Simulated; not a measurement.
The numbers below are computed, except where a source is named.
Species: the radium ion Ra+. Configuration: [Rn] 6d1 (not the ground configuration). Level of theory: scalar-relativistic Kohn-Sham, LDA (Slater exchange, Perdew-Wang correlation), spin-unpolarised, spherical densities, finite nucleus; Fermi nuclear charge, rms radius 5.7211 fm (a radial shooting solver on a logarithmic mesh with Libxc functionals).

Radial electron density D(r) = 4 pi r^2 rho(r):

| r (bohr) | D(r) (e/bohr) |
|---|---|
| 0.00126 | 23.82 |
| 0.001735 | 35.78 |
| 0.002371 | 51.56 |
| 0.003265 | 71.79 |
| 0.004496 | 94.16 |
| 0.006142 | 113.6 |
| 0.008459 | 124.7 |
| 0.01156 | 122.5 |
| 0.01591 | 112.7 |
| 0.02192 | 114.1 |
| 0.02994 | 139.7 |
| 0.04123 | 168.6 |
| 0.05633 | 159.3 |
| 0.07757 | 134.7 |
| 0.1068 | 153.8 |
| 0.1459 | 152.6 |
| 0.201 | 101.6 |
| 0.2768 | 108.5 |
| 0.3781 | 99.49 |
| 0.5207 | 48.60 |
| 0.7114 | 33.89 |
| 0.9796 | 22.22 |
| 1.349 | 10.52 |
| 1.843 | 6.445 |
| 2.538 | 2.989 |
| 3.495 | 0.8113 |
| 4.775 | 0.1918 |
| 6.576 | 0.03990 |
| 8.984 | 0.004239 |
| 12.37 | 0.0001241 |

D(r) has 4 maxima, at r = 0.00939, 0.0450, 0.125, 0.315 bohr, and minima at 0.0185, 0.0801, 0.225 bohr, inside which lie 1.85, 10.94, 30.17 electrons.

Run time: the calculation behind this took 0.16 s of wall time on one thread (processor not recorded).
